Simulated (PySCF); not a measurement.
Heavy-atom effects in `[CH3][In]([CH3])[F]`, C2H6FIn

Geometry:
```tsv
atom	x (Å)	y (Å)	z (Å)
In1	-0.185	-0.419	0.033
C2	1.948	-0.641	-0.036
H3	2.394	-0.240	0.886
H4	2.367	-0.092	-0.892
H5	2.194	-1.708	-0.124
C6	-1.691	1.107	-0.005
H7	-1.651	1.654	-0.958
H8	-1.532	1.825	0.813
H9	-2.678	0.639	0.105
F10	-1.041	-2.202	0.183
```

Method: GIAO shieldings at PBE0/pcSseg-1 (x2c-TZVPall-2c with s functions decontracted on In), gas phase, finite nuclei, structure from PBE0-D3(BJ)/def2-SVP; PySCF 2.14.0.

Equivalent atoms are averaged.

Isotropic shieldings, scalar-relativistic X2C:
```
            atoms  σ (ppm)
              In1     2672
              F10    290.8
            C2/C6    188.3
H3/H4/H5/H7/H8/H9    30.95
```

Question: What does spin–orbit coupling add to each value?

Answer: 
```csv
atoms,place against the nearest atom past Zn,spin change,"σ, full (ppm)"
In1,itself,+794,3466
F10,bonded,+5.6,296.3
C2/C6,bonded,-6.5,181.8
H3/H4/H5/H7/H8/H9,2 bonds away,-0.04,30.91
```

Spin change: spin–orbit X2C less spin-free X2C; at a heavy nucleus it also holds the spin-dependent field terms, which shield all compounds of the element alike (a few ppm at F already). Among H and C the largest spin change is at C2/C6 (bonded): deshielded by 6.5 ppm, so its chemical shift rises against a spin-free estimate.

Question: How much does spin–orbit coupling lower the total energy, and what happens to the HOMO–LUMO gap?

Answer: With screened-nuclear spin–orbit coupling the energy falls by 19.7 eV, nearly all of it in the cores of the heavy atoms; the gap stays at 6.73 eV.

Time and hardware: of two timed runs behind this (inputs of 10 atoms), the shorter took 22 s of wall time and the longer 62 s, on one thread of AMD EPYC 7R43. The hosts were shared, so the times are rough.
